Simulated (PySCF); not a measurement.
An unknown is described by computed data only.

Formula: C7H8FOP.

| Property | Result |
| --- | --- |
| 13C NMR | chemical shifts (computed TMS as zero) by class: 183.3 (1 C), 163.2 (1 C), 130.9 (1 C), 125.9 (1 C), 123.9 (1 C), 74.2 (1 C), 56.2 (1 C) ppm [GIAO PBE/pcSseg-1] |
| Valence photoelectron | vertical ionisation energy: 7.92 eV [ΔSCF PBE0/def2-SVPD] |
| UV, first state | lowest singlet excitation: 4.07 eV (305 nm, f = 0.002) [TDDFT PBE0/def2-SVPD] |
| Rotational structure | rotational constants A, B, C: 1.434, 1.052, 0.612 GHz [PBE0-D3(BJ)/def2-SVP] |
| Dipole | 2.64 D [PBE0/def2-SVPD] |
| NMR, other nuclei | isotropic shieldings of nuclei other than C and H, by class: 191 (1 O), 261 (1 F), 385 (1 P) ppm [GIAO PBE/pcSseg-1] |
| 1H NMR | chemical shifts (computed TMS as zero) by class: 6.54 (1 H), 6.18 (1 H), 5.67 (1 H), 5.48 (1 H), 4.05 (1 H), 3.76 (3 H) ppm [GIAO PBE/pcSseg-1] |
| Polarisability | 116.8 au [PBE0/def2-SVPD] |
| UV, strongest line | among the 10 lowest singlet transitions: S6 at 5.96 eV (208 nm, f = 0.229) [TDDFT PBE0/def2-SVPD] |
| Triplet | lowest triplet excitation (Tamm–Dancoff): 2.58 eV [TDA PBE0/def2-SVPD] |

The electronic properties come from PySCF, for the isolated species, density fitting. Levels stand in brackets. NMR shifts are as computed; neighbouring signals can stand in another order in a measured spectrum. Geometry: PBE0-D3(BJ)/def2-SVP, one conformer, isolated molecule. NMR values are class means; diastereotopic atoms form classes of their own.

Question: What is the compound? Reason from the data.

Answer: Numbering: `[CH2:1]=[CH:2][c:3]1[c:4]([O:5][CH3:6])[cH:7][pH:8][c:9]1[F:10]`. 7 carbons fall into 7 classes; from least to most shielded: unsaturated ring carbon [C9] (183.3 ppm), unsaturated ring carbon [C4] (163.2 ppm), alkene CH carbon [C2] (130.9 ppm), unsaturated ring carbon [C3] (125.9 ppm), terminal =CH2 carbon [C1] (123.9 ppm), unsaturated ring CH carbon [C7] (74.2 ppm), methoxy carbon [C6] (56.2 ppm). Hydrogen classes from least to most shielded: 1 H on an alkene CH carbon, C2 (6.54 ppm), 1 H on a terminal =CH2 carbon, C1 (6.18 ppm), 1 H on a terminal =CH2 carbon, C1 (5.67 ppm), 1 H on a ring phosphorus, P8 (5.48 ppm), 1 H on an unsaturated ring CH carbon, C7 (4.05 ppm), 3 H on a methoxy carbon, C6 (3.76 ppm). The other shieldings belong to: 191 ppm, oxygen bonded to 2 C [O5]; 261 ppm, fluorine bonded to C [F10]; 385 ppm, ring phosphorus [P8]. S1 is mainly HOMO→LUMO (weight 0.90); the largest Löwdin shares of the orbital it empties are 0.25 on the unsaturated ring CH carbon, 0.18 on an unsaturated ring carbon and 0.10 on each of 2 atoms of one kind (unsaturated ring carbon), of the orbital it fills 0.21 on an unsaturated ring carbon, 0.14 on the terminal =CH2 carbon, 0.14 on an unsaturated ring carbon and 0.11 on the ring phosphorus. By its constants the optimised geometry is an asymmetric top. Structure: `C=CC1=C(F)PC=C1OC`. Computed isomers that give other values at the same levels: `C[P@@H](=O)c1ccc(F)cc1` (lowest singlet excitation: 5.33 eV (233 nm, f = 0.005)). The assignments are read from this structure; whether some other isomer fits the data as well wasn't checked.

Conformer computed: `[CH2:1]=[CH:2][c:3]1[c:4]([O:5][CH3:6])[cH:7][pH:8][c:9]1[F:10]`: C1–C2–C3–C4 179°, C3–C4–O5–C6 180°.

Wall times with 18 atoms in the input: PBE/pcSseg-1 NMR shielding, 45 s; PBE0-D3(BJ)/def2-SVP geometry optimisation, 2.7 min; TDDFT PBE0/def2-SVPD (2 runs), 5.8 to 8.4 min each. They ran on one thread of Arm Neoverse V1 or Arm Neoverse V2. The times give a sense of scale, and aren't a controlled comparison. The hosts were shared, so the times are rough.
